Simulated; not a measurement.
A set of 12 reactions (ligand exchange), with CCSD(T)/CBS values in kJ/mol:

```json
{"reaction": "`[SiH3]O[SiH](Br)O[SiH3]` + `CC[Si]O` → `CC[Si]O[SiH3]` + `O[SiH](Br)O[SiH3]`", "ΔE": "12.0"}
{"reaction": "`[SiH3][BH][AlH][SiH3]` + `OCO` → `OCOB[SiH3]` + `[AlH2][SiH3]`", "ΔE": "-144.1"}
{"reaction": "`C=CCB(F)F` + CH₃OH → `COB(F)F` + `C=CC`", "ΔE": "-124.7"}
{"reaction": "`C[SiH](F)[SiH2]N` + `BNC` → `BN(C)[SiH2]N` + `C[SiH2]F`", "ΔE": "-67.0"}
{"reaction": "`O[Si]F` + HCl → `O[Si]Cl` + H–F", "ΔE": "40.5"}
{"reaction": "`O/C(Cl)=[CH]/[GaH2]` + HCl → `[Cl][GaH2]` + `C=C(O)Cl`", "ΔE": "-106.7"}
{"reaction": "`N[SiH2]C=S` + `BNC` → `BN(C)[SiH2]N` + `C=S`", "ΔE": "-43.4"}
{"reaction": "`[AlH2][NH][SiH3]` + `C=C(O)F` → `C=C(F)O[SiH3]` + `[NH2][AlH2]`", "ΔE": "-32.7"}
{"reaction": "`BC[NH][GeH3]` + `CN[SiH2][SiH3]` → `BN(C)[SiH2][SiH3]` + `C[NH][GeH3]`", "ΔE": "-161.0"}
{"reaction": "`BCBCl` + `N=C=O` → `O=C=NBCl` + `BC`", "ΔE": "-83.0"}
{"reaction": "`CC(C)[Si](Cl)(Cl)Cl` + `CC(C)N` → `CC(C)N[Si](Cl)(Cl)Cl` + `CCC`", "ΔE": "-64.2"}
{"reaction": "`[Cl][Ge]([Cl])([Cl])[SeH]` + H–F → `[F][Ge]([Cl])([Cl])[Cl]` + H₂Se", "ΔE": "10.3"}
```

Gas-phase electronic energies from the program, PBE0-D4/def2-TZVP geometries. CCSD(T)/CBS is the MP2 limit (def2-TZVPP, def2-QZVPP) plus CCSD(T) − MP2 in def2-TZVPP, frozen cores. Small cases extrapolate CCSD(T) itself. DFT in def2-TZVPP. B3LYP here is the variant with VWN-RPA as its local correlation; programs differ in this. For Br, Ga, Ge, Se outer-core shells are correlated without core-valence functions, which leaves a few kJ/mol of doubt a bond. Scalar relativity is left out up to krypton. One conformer a species, not always the lowest.

Give the mean, mean absolute and largest difference (level minus CCSD(T)/CBS, kJ/mol) for: PBE-D4, PBE0-D4, B3LYP-D4, ωB97M-V, B2PLYP, PBE0, MP2/def2-TZVPP, CCSD/def2-TZVPP, CCSD(T)/def2-TZVPP, MP2/def2-QZVPP, SCS-MP2/def2-QZVPP, HF/CBS(def2), MP2/CBS(def2), CCSD/CBS(def2). (Best estimate.)

The calculation gave: 
```csv
level,mean,mean absolute,largest
PBE-D4,6.1,7.3,22.5
PBE0-D4,3.6,5.5,16.0
B3LYP-D4,-1.7,4.6,-9.0
ωB97M-V,-1.7,3.3,-10.6
B2PLYP,-3.1,5.0,-12.6
PBE0,3.3,6.5,17.4
MP2/def2-TZVPP,-2.6,3.4,-11.1
CCSD/def2-TZVPP,-2.5,3.7,-11.4
CCSD(T)/def2-TZVPP,-1.6,2.5,-8.4
MP2/def2-QZVPP,-1.8,3.1,-10.1
SCS-MP2/def2-QZVPP,-3.6,4.2,-9.0
HF/CBS(def2),-11.3,13.7,-32.9
MP2/CBS(def2),-1.0,3.1,10.3
CCSD/CBS(def2),-0.8,1.6,-4.6
```

The largest T1 diagnostic in the set is 0.018, for `N=C=O` (customary mark 0.02).

CCSD(T)/CBS is a level of theory with its own doubt, and the functionals carry their triple-zeta basis error, so these figures describe this set and don't rank the functionals.

Wall times of runs on species here (2 to 16 atoms): PBE-D4/def2-TZVPP single point (44 runs), 0.2 to 14 s each on 2 to 4 threads, plus one NVIDIA H100 GPU for 3 of the runs; B97M-V/def2-TZVPP single point (39 runs), 0.45 to 17 s each on 2 to 4 threads, plus one NVIDIA H100 GPU for 2 of the runs; MP2/def2-QZVPP single point (31 runs), 4.6 to 40 s each on 2 to 4 threads, plus one NVIDIA H100 GPU for 3 of the runs; PBE0-D4/def2-TZVP vibrational analysis (39 runs), 1.2 s to 4.5 min each on 2 to 4 threads, plus one NVIDIA H100 GPU for 2 of the runs. They ran on various AMD EPYC, Arm Neoverse and Intel Xeon processors (where recorded). Some hosts and some GPUs were shared with other jobs. The program was a development build.
